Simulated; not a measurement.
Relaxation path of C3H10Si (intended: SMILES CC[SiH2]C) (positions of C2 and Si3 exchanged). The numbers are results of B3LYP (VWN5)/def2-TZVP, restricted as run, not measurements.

SMILES: CC[SiH2]C
```xyz
14

C      1.5693     0.5386    -0.6602
C     -0.5361    -0.8648     0.5662
Si     0.9766     0.2337     0.7094
C     -1.8995     0.0289    -0.3449
H      2.4772     1.1660    -0.5385
H      0.8385     1.0949    -1.2844
H      1.8559    -0.4024    -1.1765
H      1.7346    -0.2853     1.3328
H      0.6882     1.1811     1.2114
H     -0.1860    -2.0969    -0.1557
H     -1.0074    -1.2094     1.9154
H     -2.1311     0.9798     0.1774
H     -2.8059    -0.6100    -0.3693
H     -1.5744     0.2456    -1.3829
```
Charge 0, spin multiplicity 1.

Energy above the end point at the optimiser's evaluations (trial steps that it rejected included):

```
evaluation | kcal/mol
        1 | ############################## 232.93
        2 | ########## 75.47
        3 | ## 15.56
        4 |  1.24
        5 |  0.13
        6 |  0.02
        7 |  0.01
        8 |  0.00
        9 |  0.00
       10 |  0.00
       11 |  0.00
```

Distances along the way (Å):

| evaluation | C1–C2 | C2–H8 | C2–H9 | Si3–C4 |
|---|---|---|---|---|
| 1 | 2.81 | 2.47 | 2.47 | 3.07 |
| 3 | 3.02 | 2.73 | 2.71 | 2.87 |
| 5 | 3.12 | 2.78 | 2.75 | 2.88 |
| 7 | 3.13 | 2.75 | 2.76 | 2.91 |
| 9 | 3.13 | 2.76 | 2.76 | 2.89 |
| 11 | 3.13 | 2.76 | 2.76 | 2.89 |

Outcome: it is the intended molecule with like atoms exchanged; minimum (C1).
